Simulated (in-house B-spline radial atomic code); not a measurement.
**Binding energies in Sg VI (Sg5+)**

NIST's tabulated ground configuration is [Rn] 5f14 6d1; each binding energy is the energy of the ion with one electron taken from that subshell, relaxed, less that of the parent. Level of theory: Dirac-Hartree-Fock, average of configuration, Fermi nucleus of rms radius 5.96664 fm; calculated with a B-spline radial code for spherical atoms. Energies include first-order Breit, QED and recoil terms.

```tsv
subshell	X-ray name	binding energy (eV)	-ε (eV)	relaxation (eV)
1s	K	164800	166150.1	120.8
2s	L1	32883	33141.3	71.9
2p1/2	L2	31850.9	32122.2	79.1
2p3/2	L3	23981.7	24145.2	69.2
3p1/2	M2	8316	8401.3	43.8
3p3/2	M3	6424	6482.1	38.3
4s	N1	2509.2	2540.8	20.7
4p1/2	N2	2283.6	2315.3	21.1
4f5/2	N6	851.7	871.3	19.5
4f7/2	N7	826.4	845.1	19.1
5s	O1	665.8	677.4	8.8
5p1/2	O2	567.8	578.9	8.5
5p3/2	O3	425.8	433.4	6.7
6s	P1	157.2	159.5	1.7
6p1/2	P2	122.5	124.4	1.5
6p3/2	P3	94.72	95.70	0.85
5f5/2	-	93.97	97.63	3.83
5f7/2	-	90.36	93.71	3.60
6d	-	57.06	57.36	0.29
```

Relaxation = -ε minus the binding energy without Breit, QED and recoil terms.

Emission lines follow as differences of binding energies, with λ = 12398.42 eV·Å / E:

| line | holes | energy (eV) | wavelength (Å) |
| --- | --- | --- | --- |
| K-L3 | 1s → 2p3/2 | 140818.8 | 0.088045 |
| K-L2 | 1s → 2p1/2 | 132949.6 | 0.093257 |
| K-M3 | 1s → 3p3/2 | 158376.5 | 0.078284 |
| L1-M3 | 2s → 3p3/2 | 26459.0 | 0.46859 |

**Question.** What screening constant σ does Moseley's law, E = (3/4)·13.6057 eV·(Z - σ)², need for K-L3?

**Answer.** σ = -11.47.

Moseley's non-relativistic formula needs a falling, then negative, screening constant for heavy elements, because relativity binds the 1s electron more strongly than the formula allows.

**Question.** What does it cost to remove both a 1s and a 5f5/2 electron?

**Answer.** 164920 eV, which is 23.98 eV more than the two single binding energies together.

**Question.** What does it cost to remove both a 3p1/2 and a 6s electron?

**Answer.** 8494.2 eV, which is 20.99 eV more than the two single binding energies together.

**Question.** What does it cost to remove both a 5p1/2 and a 5f5/2 electron?

**Answer.** 685.2 eV, which is 23.38 eV more than the two single binding energies together.

Run times: 41 timed runs behind this needed 1.5 to 2.1 s of wall time each (median 1.7 s), on one thread (processor not recorded).
